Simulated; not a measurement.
Telling isomers of C2H6ClFSi apart by their spectra

These gas-phase data were calculated for one isomer of C2H6ClFSi at PBE0-D3(BJ)/def2-SVP (harmonic, unscaled wavenumbers; equilibrium rotational constants with average atomic masses):

* rotational constants: 3.363, 2.286, 2.164 GHz
* all wavenumbers above 1500 cm⁻¹: 3178, 3178, 3171, 3169, 3065, 3063

Candidates:

(1) `C[Si](C)(F)Cl`, a singlet
(2) `C[Si@@H](Cl)CF`, a singlet
(3) `C[Si@@H](F)CCl`, a singlet

Task: Assign the data to one candidate and say why.

Result: Candidate (1). No mode falls between 2000 and 2380 cm⁻¹, where the Si–H stretch of (2), (3) would stand.

The same quantities for all candidates:

```tsv
	rotational constants (GHz)	wavenumbers above 1500 cm⁻¹	E above the lowest, PBE0-D3(BJ)/def2-SVP (kcal/mol)
(1)	3.363, 2.286, 2.164	3178, 3178, 3171, 3169, 3065, 3063	0.0
(2)	4.713, 1.768, 1.392	3179, 3169, 3122, 3062, 3056, 2257	58.1
(3)	5.507, 1.663, 1.379	3179, 3177, 3171, 3103, 3064, 2269	45.4
```

Harmonic stretches to hydrogen usually lie a few per cent above observed fundamentals. Each candidate is one conformer. Programs: an electronic-structure code.

Time and hardware: 6 timed runs behind this (inputs of 11 atoms) needed 7.5 to 68 s of wall time each (median 40 s), on 2 threads of Intel Xeon 6975P-C (Granite Rapids). The hosts were shared, so the times are rough. The program was a development build.
